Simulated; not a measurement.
Coulomb parameter of the 5f shell of the plutonium ion Pu2+ in the model configuration [Rn] 5f4.5 6d1.5, as a second difference U = [E(n + 0.25) + E(n - 0.25) - 2 E(n)] / (0.25)^2 with all orbitals relaxed. "Bare": the charge of the atom changes with n. "Screened": the 6d shell takes up the change at fixed total charge, which measures U(5f,5f) + U(6d,6d) - 2 U(5f,6d). Method: Dirac Kohn-Sham, BLYP, spin-unpolarised, spherical densities, finite nucleus; open shells are shared between the two j in proportion to 2j + 1; Fermi nuclear charge, rms radius 5.8948 fm; computed with a radial shooting solver on a logarithmic mesh with Libxc functionals.

| case | configuration | E - E(n) (eV) |
|---|---|---|
| start | [Rn] 5f4.5 6d1.5 | 0.000 |
| bare +0.25 | [Rn] 5f4.75 6d1.5 | -4.612 |
| bare -0.25 | [Rn] 5f4.25 6d1.5 | 5.414 |
| screened +0.25 | [Rn] 5f4.75 6d1.25 | -1.187 |
| screened -0.25 | [Rn] 5f4.25 6d1.75 | 1.339 |

U(bare) = 12.829 eV, U(screened by 6d) = 2.425 eV.

Run times: 5 timed runs behind this took 0.17 s of wall time each, on one thread (processor not recorded).
